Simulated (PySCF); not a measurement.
PySCF job for Ga(NHMe)(OH)2 (CH6GaNO2), SMILES [Ga]([NH]C)([OH])[OH], B3LYP/def2-TZVP. The structure is a stationary point at B3LYP-D3(BJ)/def2-SVP. One conformer was computed; it need not be the lowest.

```python
import numpy as np
from pyscf import gto, scf, dft, lo
from pyscf.data import radii
from pyscf.prop.polarizability import rks as pol

mol = gto.M(
    atom='''
    Ga    0.01540885    0.37636742   -0.00000000
    N     0.74352856   -1.28304939   -0.00000000
    C     0.00039272   -2.53013191    0.00000000
    H     1.75084800   -1.39934071    0.00000000
    H     0.21146508   -3.15118059   -0.89190366
    H     0.21146507   -3.15118059    0.89190367
    H    -1.08029498   -2.32239113   -0.00000001
    O    -1.76666855    0.50201025    0.00000000
    H    -2.07786507    1.41589498   -0.00000001
    O     0.94157939    1.91077504    0.00000000
    H     1.90036450    1.80066283    0.00000000
    ''',
    basis='def2-TZVP',
    charge=0,
    spin=0,
    symmetry=True,
    max_memory=1600,
    verbose=4,
)
mf = dft.RKS(mol, xc='b3lyp').density_fit(auxbasis='def2-universal-jkfit')
mf.grids.level = 3
mf.conv_tol = 1e-10
mf.max_cycle = 100
mf.kernel()
mf.analyze()

# [left out here: the lines that compute and print the populations, bond orders and multipoles]
```

Log of the run:

```
PySCF version 2.14.0

[INPUT] verbose = 4
[INPUT] num. atoms = 11
[INPUT] num. electrons = 66
[INPUT] charge = 0
[INPUT] spin (= nelec alpha-beta = 2S) = 0
[INPUT] symmetry True subgroup None
[INPUT] Mole.unit = angstrom
[INPUT] Symbol           X                Y                Z      unit          X                Y                Z       unit  Magmom
[INPUT]  1 Ga     0.015408850000   0.376367420000   0.000000000000 AA    0.029118506395   0.711231346009   0.000000000000 Bohr   0.0
[INPUT]  2 N      0.743528560000  -1.283049390000   0.000000000000 AA    1.405065344192  -2.424611951390   0.000000000000 Bohr   0.0
[INPUT]  3 C      0.000392720000  -2.530131910000   0.000000000000 AA    0.000742133244  -4.781256368923   0.000000000000 Bohr   0.0
[INPUT]  4 H      1.750848000000  -1.399340710000   0.000000000000 AA    3.308623205742  -2.644370696854   0.000000000000 Bohr   0.0
[INPUT]  5 H      0.211465080000  -3.151180590000  -0.891903660000 AA    0.399611086109  -5.954868284145  -1.685453646897 Bohr   0.0
[INPUT]  6 H      0.211465070000  -3.151180590000   0.891903670000 AA    0.399611067212  -5.954868284145   1.685453665794 Bohr   0.0
[INPUT]  7 H     -1.080294980000  -2.322391130000  -0.000000010000 AA   -2.041461645942  -4.388683189819  -0.000000018897 Bohr   0.0
[INPUT]  8 O     -1.766668550000   0.502010250000   0.000000000000 AA   -3.338519712382   0.948661884224   0.000000000000 Bohr   0.0
[INPUT]  9 H     -2.077865070000   1.415894980000  -0.000000010000 AA   -3.926595906100   2.675653733347  -0.000000018897 Bohr   0.0
[INPUT] 10 O      0.941579390000   1.910775040000   0.000000000000 AA    1.779327171635   3.610841511255   0.000000000000 Bohr   0.0
[INPUT] 11 H      1.900364500000   1.800662830000   0.000000000000 AA    3.591168441846   3.402759591384   0.000000000000 Bohr   0.0

nuclear repulsion = 381.799103615392
point group symmetry = Cs
symmetry origin: [-2.57689918e-09 -1.71793262e-09 -2.86322139e-10]
symmetry axis x: [1.00000000e+00 1.04443757e-09 5.31716022e-10]
symmetry axis y: [ 1.04443757e-09 -1.00000000e+00  1.92814897e-10]
symmetry axis z: [-5.31716022e-10  1.92814911e-10  1.00000000e+00]
num. orbitals of irrep A' = 142
num. orbitals of irrep A" = 66
number of shells = 84
number of NR pGTOs = 332
number of NR cGTOs = 208
basis = def2-TZVP
ecp = {}


[settings echo left out]
init E= -2171.68072144836
HOMO (A") = -0.282465028500792  LUMO (A') = -0.0965840797867443  gap/eV = 5.05808
cycle= 1 E= -2171.67818863468  delta_E= 0.00253  |g|= 1.46  |ddm|= 2.52
HOMO (A") = -0.112025867404832  LUMO (A') = 0.0115666327435733  gap/eV = 3.36312
cycle= 2 E= -2170.7425122037  delta_E= 0.936  |g|=  2.7  |ddm|= 2.26
HOMO (A") = -0.217253771363992  LUMO (A') = -0.0326963675557366  gap/eV = 5.02206
cycle= 3 E= -2171.99102459198  delta_E= -1.25  |g|= 0.259  |ddm|= 1.68
HOMO (A") = -0.254877240814891  LUMO (A') = -0.0316630718455215  gap/eV = 6.07397
cycle= 4 E= -2172.00000354794  delta_E= -0.00898  |g|= 0.157  |ddm|= 0.234
HOMO (A") = -0.2389365685004  LUMO (A') = -0.0304482984104979  gap/eV = 5.67325
cycle= 5 E= -2172.00426866622  delta_E= -0.00427  |g|= 0.0319  |ddm|= 0.0927
HOMO (A") = -0.241516439780074  LUMO (A') = -0.0303093516230248  gap/eV = 5.74724
cycle= 6 E= -2172.00444992686  delta_E= -0.000181  |g|= 0.00861  |ddm|= 0.0207
HOMO (A") = -0.24043399092055  LUMO (A') = -0.0299849701151018  gap/eV = 5.72661
cycle= 7 E= -2172.0044622008  delta_E= -1.23e-05  |g|= 0.0024  |ddm|= 0.0058
HOMO (A") = -0.24048019973457  LUMO (A') = -0.0300954187898625  gap/eV = 5.72486
cycle= 8 E= -2172.00446300377  delta_E= -8.03e-07  |g|= 0.00119  |ddm|= 0.00186
HOMO (A") = -0.240487006147116  LUMO (A') = -0.0301210839068347  gap/eV = 5.72435
cycle= 9 E= -2172.00446324792  delta_E= -2.44e-07  |g|= 0.000216  |ddm|= 0.000697
HOMO (A") = -0.240487508792653  LUMO (A') = -0.0301068677063938  gap/eV = 5.72475
cycle= 10 E= -2172.00446325656  delta_E= -8.64e-09  |g|= 4.89e-05  |ddm|= 0.000172
HOMO (A") = -0.240492676102278  LUMO (A') = -0.0301079475610635  gap/eV = 5.72486
cycle= 11 E= -2172.00446325699  delta_E= -4.24e-10  |g|= 2.01e-05  |ddm|= 4e-05
HOMO (A") = -0.240491156354513  LUMO (A') = -0.0301080344497038  gap/eV = 5.72482
cycle= 12 E= -2172.00446325708  delta_E= -9.19e-11  |g|= 2.29e-06  |ddm|= 1.28e-05
HOMO (A") = -0.240491544070737  LUMO (A') = -0.0301081104711045  gap/eV = 5.72482
Extra cycle  E= -2172.00446325708  delta_E= -4.55e-12  |g|= 2.43e-06  |ddm|= 3.5e-06
converged SCF energy = -2172.00446325708
**** SCF Summaries ****
Total Energy =                       -2172.004463257083898
Nuclear Repulsion Energy =             381.799103615391971
One-electron Energy =                -3782.958699655096552
Two-electron Energy =                 1229.155132782620740
Two-electron Coulomb Energy =         1336.168672070249613
DFT Exchange-Correlation Energy =     -107.013539287628930
HOMO-LUMO gap [eV] =                     5.724824823892647
Wave-function symmetry = A'
occupancy for each irrep:     A'   A"
[...]
pop of  0 Ga 5dxz         0.00556
pop of  0 Ga 5dx2-y2      0.00192
pop of  0 Ga 6dxy         0.00067
pop of  0 Ga 6dyz         0.00058
pop of  0 Ga 6dz^2        0.00008
pop of  0 Ga 6dxz         0.00060
pop of  0 Ga 6dx2-y2      0.00085
pop of  0 Ga 4f-3         0.00099
pop of  0 Ga 4f-2         0.00081
pop of  0 Ga 4f-1         0.00033
pop of  0 Ga 4f+0         0.00124
pop of  0 Ga 4f+1         0.00054
pop of  0 Ga 4f+2         0.00044
pop of  0 Ga 4f+3         0.00080
pop of  1 N 1s            1.99992
pop of  1 N 2s            1.29575
pop of  1 N 3s            0.00159
pop of  1 N 4s            0.00109
pop of  1 N 5s            0.00010
pop of  1 N 2px           1.21524
pop of  1 N 2py           1.24794
pop of  1 N 2pz           1.73452
pop of  1 N 3px           0.00120
pop of  1 N 3py           0.00124
pop of  1 N 3pz           0.02072
pop of  1 N 4px           0.00037
pop of  1 N 4py           0.00036
pop of  1 N 4pz           0.00042
pop of  1 N 3dxy          0.00068
pop of  1 N 3dyz          0.00031
pop of  1 N 3dz^2         0.00215
pop of  1 N 3dxz          0.00009
pop of  1 N 3dx2-y2       0.00094
pop of  1 N 4dxy          0.00011
pop of  1 N 4dyz          0.00012
pop of  1 N 4dz^2         0.00022
pop of  1 N 4dxz          0.00004
pop of  1 N 4dx2-y2       0.00020
pop of  1 N 4f-3          0.00005
pop of  1 N 4f-2          0.00000
pop of  1 N 4f-1          0.00027
pop of  1 N 4f+0          0.00027
pop of  1 N 4f+1          0.00036
pop of  1 N 4f+2          0.00000
pop of  1 N 4f+3          0.00059
pop of  2 C 1s            1.99989
pop of  2 C 2s            1.01820
pop of  2 C 3s            0.00233
pop of  2 C 4s            0.00077
pop of  2 C 5s            0.00004
pop of  2 C 2px           1.07829
pop of  2 C 2py           0.95774
pop of  2 C 2pz           1.12543
pop of  2 C 3px           0.00272
pop of  2 C 3py           0.00328
pop of  2 C 3pz           0.00268
pop of  2 C 4px           0.00038
pop of  2 C 4py           0.00059
pop of  2 C 4pz           0.00013
pop of  2 C 3dxy          0.00128
pop of  2 C 3dyz          0.00294
pop of  2 C 3dz^2         0.00140
pop of  2 C 3dxz          0.00135
pop of  2 C 3dx2-y2       0.00131
pop of  2 C 4dxy          0.00008
pop of  2 C 4dyz          0.00010
pop of  2 C 4dz^2         0.00012
pop of  2 C 4dxz          0.00019
pop of  2 C 4dx2-y2       0.00023
pop of  2 C 4f-3          0.00013
pop of  2 C 4f-2          0.00002
pop of  2 C 4f-1          0.00115
pop of  2 C 4f+0          0.00001
pop of  2 C 4f+1          0.00025
pop of  2 C 4f+2          0.00005
pop of  2 C 4f+3          0.00057
pop of  3 H 1s            0.76689
pop of  3 H 2s            0.00470
pop of  3 H 3s            0.00377
pop of  3 H 2px           0.00063
pop of  3 H 2py           0.00020
pop of  3 H 2pz           0.00175
pop of  4 H 1s            0.89466
pop of  4 H 2s            0.00380
pop of  4 H 3s            0.00251
pop of  4 H 2px           0.00017
pop of  4 H 2py           0.00027
pop of  4 H 2pz           0.00055
pop of  5 H 1s            0.89466
pop of  5 H 2s            0.00380
pop of  5 H 3s            0.00251
pop of  5 H 2px           0.00017
pop of  5 H 2py           0.00027
pop of  5 H 2pz           0.00055
pop of  6 H 1s            0.87177
pop of  6 H 2s            0.00426
pop of  6 H 3s            0.00256
pop of  6 H 2px           0.00078
pop of  6 H 2py           0.00005
pop of  6 H 2pz           0.00009
pop of  7 O 1s            1.99995
pop of  7 O 2s            1.65934
pop of  7 O 3s            0.00255
pop of  7 O 4s            0.00067
pop of  7 O 5s            0.00005
pop of  7 O 2px           1.63112
pop of  7 O 2py           1.53081
pop of  7 O 2pz           1.87258
pop of  7 O 3px           0.00468
pop of  7 O 3py           0.00260
pop of  7 O 3pz           0.00588
pop of  7 O 4px           0.00030
pop of  7 O 4py           0.00026
pop of  7 O 4pz           0.00009
pop of  7 O 3dxy          0.00141
pop of  7 O 3dyz          0.00109
pop of  7 O 3dz^2         0.00224
pop of  7 O 3dxz          0.00075
pop of  7 O 3dx2-y2       0.00357
pop of  7 O 4dxy          0.00008
pop of  7 O 4dyz          0.00006
pop of  7 O 4dz^2         0.00026
pop of  7 O 4dxz          0.00010
pop of  7 O 4dx2-y2       0.00021
pop of  7 O 4f-3          0.00010
pop of  7 O 4f-2          0.00002
pop of  7 O 4f-1          0.00022
pop of  7 O 4f+0          0.00010
pop of  7 O 4f+1          0.00008
pop of  7 O 4f+2          0.00000
pop of  7 O 4f+3          0.00027
pop of  8 H 1s            0.64365
pop of  8 H 2s            0.00635
pop of  8 H 3s            0.00554
pop of  8 H 2px           0.00124
pop of  8 H 2py           0.00093
pop of  8 H 2pz           0.00180
pop of  9 O 1s            1.99995
pop of  9 O 2s            1.66179
pop of  9 O 3s            0.00291
pop of  9 O 4s            0.00065
pop of  9 O 5s            0.00006
pop of  9 O 2px           1.41885
pop of  9 O 2py           1.74004
pop of  9 O 2pz           1.87485
pop of  9 O 3px           0.00302
pop of  9 O 3py           0.00489
pop of  9 O 3pz           0.00623
pop of  9 O 4px           0.00019
pop of  9 O 4py           0.00039
pop of  9 O 4pz           0.00009
pop of  9 O 3dxy          0.00201
pop of  9 O 3dyz          0.00141
pop of  9 O 3dz^2         0.00220
pop of  9 O 3dxz          0.00037
pop of  9 O 3dx2-y2       0.00300
pop of  9 O 4dxy          0.00019
pop of  9 O 4dyz          0.00013
pop of  9 O 4dz^2         0.00026
pop of  9 O 4dxz          0.00002
pop of  9 O 4dx2-y2       0.00011
pop of  9 O 4f-3          0.00006
pop of  9 O 4f-2          0.00001
pop of  9 O 4f-1          0.00007
pop of  9 O 4f+0          0.00010
pop of  9 O 4f+1          0.00023
pop of  9 O 4f+2          0.00002
pop of  9 O 4f+3          0.00032
pop of  10 H 1s           0.64773
pop of  10 H 2s           0.00595
pop of  10 H 3s           0.00547
pop of  10 H 2px          0.00066
pop of  10 H 2py          0.00159
pop of  10 H 2pz          0.00185
 [note: PySCF takes these on meta-Lowdin orbitals]
 ** Mulliken atomic charges  **
charge of    0Ga =      0.96048
charge of    1N =     -0.52685
charge of    2C =     -0.20366
charge of    3H =      0.22206
charge of    4H =      0.09805
charge of    5H =      0.09805
charge of    6H =      0.12049
charge of    7O =     -0.72146
charge of    8H =      0.34050
charge of    9O =     -0.72440
charge of   10H =      0.33676
Dipole moment(X, Y, Z, Debye):  1.97878, -0.79102, -0.00000
Mulliken charges [ 0.5984 -0.4101 -0.239   0.2014  0.1058  0.1058  0.1393 -0.5611  0.31
 -0.5526  0.302 ] spin [0. 0. 0. 0. 0. 0. 0. 0. 0. 0. 0.]
lowdin charges [ 0.0776 -0.1476 -0.3509  0.1648  0.1038  0.1038  0.1253 -0.205   0.1741
 -0.2138  0.1677] spin [0. 0. 0. 0. 0. 0. 0. 0. 0. 0. 0.]
meta_lowdin charges [ 0.9605 -0.5269 -0.2037  0.2221  0.098   0.098   0.1205 -0.7215  0.3405
 -0.7244  0.3368] spin [0. 0. 0. 0. 0. 0. 0. 0. 0. 0. 0.]
IAO charges [ 1.0974 -0.6507 -0.2735  0.2551  0.1249  0.1249  0.1488 -0.7691  0.3579
 -0.7699  0.3541] spin [0. 0. 0. 0. 0. 0. 0. 0. 0. 0. 0.]
bond order Ga1-N2: Mayer 1.165, Wiberg (Lowdin) 1.374
bond order Ga1-C3: Mayer 0.028, Wiberg (Lowdin) 0.188
bond order N2-C3: Mayer 0.972, Wiberg (Lowdin) 1.438
bond order N2-H4: Mayer 0.913, Wiberg (Lowdin) 0.907
bond order C3-H5: Mayer 0.968, Wiberg (Lowdin) 0.931
bond order C3-H6: Mayer 0.968, Wiberg (Lowdin) 0.931
bond order C3-H7: Mayer 0.972, Wiberg (Lowdin) 0.912
bond order Ga1-O8: Mayer 1.107, Wiberg (Lowdin) 1.528
bond order Ga1-H9: Mayer 0.020, Wiberg (Lowdin) 0.101
bond order O8-H9: Mayer 0.893, Wiberg (Lowdin) 1.041
bond order Ga1-O10: Mayer 1.114, Wiberg (Lowdin) 1.521
bond order O10-H11: Mayer 0.897, Wiberg (Lowdin) 1.047
dipole / D [ 1.9788 -0.791  -0.    ] traceless quadrupole (Buckingham) / D A [[ 4.0281 -4.1801  0.    ]
 [-4.1801 -2.37   -0.    ]
 [ 0.     -0.     -1.6581]]
ESP charges [ 0.9062 -0.7042  0.0492  0.3027  0.0263  0.0263  0.0792 -0.7243  0.409
 -0.7548  0.3844]
Isotropic polarizability 53.4283260027
Polarizability anisotropy 21.3824186516
```

The run converged.
